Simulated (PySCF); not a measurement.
A PySCF script (with the pyscf-properties extension) for the NMR shieldings of SMILES C[O][GeH2][O][CH2][GeH2][C]#N, C$_{3}$H$_{9}$Ge$_{2}$NO$_{2}$, on a GFN2-xTB geometry:

```python
import basis_set_exchange as bse
import numpy as np
from pyscf import gto, dft
from pyscf.prop import nmr

atoms = """
C    -2.643988   -1.142729   -0.098629
O    -2.488282    0.259238   -0.001124
Ge   -1.269057    1.240832   -0.784407
O     0.318034    0.639775   -0.297320
C     0.691211    0.457980    1.058886
Ge    2.353322   -0.602542    0.913021
C     3.597998    0.425406   -0.111714
N     4.342281    1.042703   -0.724524
H    -1.695482   -1.669125    0.044161
H    -3.340574   -1.442609    0.685783
H    -3.056340   -1.424325   -1.069655
H    -1.157612    1.082683   -2.270086
H    -1.616564    2.570493   -0.191654
H    -0.086971   -0.060762    1.628381
H     0.870590    1.420590    1.548689
H     3.045357   -0.929921    2.210893
H     2.129078   -1.855659    0.121690
"""
names = dict.fromkeys(["C", "O", "Ge", "N", "H"], "pcSseg-1")
basis = {el: gto.basis.parse(bse.get_basis(n, elements=[el], fmt="nwchem")) for el, n in names.items()}
mol = gto.M(atom=atoms, basis=basis, charge=0, verbose=0)
mf = dft.RKS(mol, xc="PBE0")
mf.grids.level = 2
mf.grids.alignment = dft.numint.BLKSIZE   # the property module wants whole blocks of grid points
mf.conv_tol = 1e-9
mf.kernel()

calc = nmr.RKS(mf)   # GIAO
C = mf.mo_coeff
Co = C[:, mf.mo_occ > 0]
resp = mf.gen_response(singlet=True, hermi=2)
def vind(x):   # induced exchange potential for any number of trial vectors
    d = np.einsum("pi,xij,qj->xpq", C, 2 * x.reshape(-1, C.shape[1], Co.shape[1]), Co, optimize=True)
    return np.einsum("xpq,pi,qj->xij", resp(d - d.transpose(0, 2, 1)), C, Co, optimize=True).ravel()
mo1, _ = nmr.rhf.solve_mo1(calc, with_cphf=vind)
sigma = calc.kernel(mo1)
for i, s in enumerate(sigma):   # ppm
    w = np.linalg.eigvalsh((s + s.T) / 2)
    print("%2d %-2s iso %8.1f  s11 %8.1f  s22 %8.1f  s33 %8.1f" % (i, mol.atom_pure_symbol(i), w.mean(), *w))
```

Q: Give the expected output.

A: 
```
 0 C  iso    130.8  s11    101.0  s22    106.4  s33    184.9
 1 O  iso    316.3  s11    261.7  s22    322.9  s33    364.4
 2 Ge iso   1320.2  s11   1278.1  s22   1304.1  s33   1378.4
 3 O  iso    310.2  s11    246.9  s22    334.6  s33    349.1
 4 C  iso    127.4  s11     91.3  s22    109.2  s33    181.5
 5 Ge iso   1534.9  s11   1453.5  s22   1519.7  s33   1631.5
 6 C  iso     64.9  s11    -50.2  s22    -45.6  s33    290.4
 7 N  iso    -95.7  s11   -300.4  s22   -297.1  s33    310.3
 8 H  iso     27.8  s11     22.3  s22     27.5  s33     33.8
 9 H  iso     27.6  s11     23.5  s22     24.9  s33     34.5
10 H  iso     27.9  s11     23.6  s22     25.1  s33     34.8
11 H  iso     26.5  s11     19.4  s22     21.9  s33     38.3
12 H  iso     26.6  s11     19.7  s22     21.7  s33     38.6
13 H  iso     27.3  s11     21.2  s22     28.9  s33     31.8
14 H  iso     27.3  s11     22.1  s22     27.3  s33     32.5
15 H  iso     27.2  s11     20.3  s22     21.9  s33     39.5
16 H  iso     27.4  s11     21.2  s22     22.8  s33     38.2
```

These numbers come from an equivalent density-fitted implementation of the same equations, which agrees with the script to about 0.01 ppm for H and up to a few tenths of a ppm for heavy atoms, so last digits may differ.

Relativistic effects, spin–orbit coupling among them, are left out; they matter for Ge and for the light atoms bonded to it.

Size and cost of the density-fitted run: 229 basis functions, 100 s wall time on 1 thread of an Arm Neoverse N1, shared host; peak memory 1 GiB.
